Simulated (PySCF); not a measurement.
Input for PySCF:
```python
from pyscf import gto, scf

mol = gto.M(
    atom='''
Si   -0.686991    1.655729   -0.884606
P     0.409014   -0.220219   -0.723924
Si    1.533819    0.087844    1.527921
Si   -1.183368   -1.556669   -0.074163
H     0.017772    2.535283   -1.826627
H    -0.863668    2.433700    0.358685
H    -2.047606    1.474038   -1.416715
H     2.654552    0.882211    0.994936
H     1.981644   -1.316304    1.588152
H     1.606292    0.452130    2.986147
H    -0.841006   -2.928053   -0.473889
H    -2.480196   -1.247559   -0.697241
H    -1.451443   -1.598816    1.377284
''',
    basis='6-31g',
    charge=-1,
    spin=1,
    verbose=4,
)

mf = scf.UHF(mol)
mf.kernel()
mf.analyze()
```

Task: Give the HOMO energy at the level HF/6-31G (PySCF).

Result: -1.17 eV

Task: Predict the total energy from HF/6-31G.

Result: -2424.971766 Ry

Task: What number of basis functions does HF/6-31G give?

Result: 70

Task: Estimate the nuclear repulsion energy that HF/6-31G returns for this input.

Result: 339.8471 Eh

These values belong to the state on which the SCF converged, which isn't shown to be the lowest.
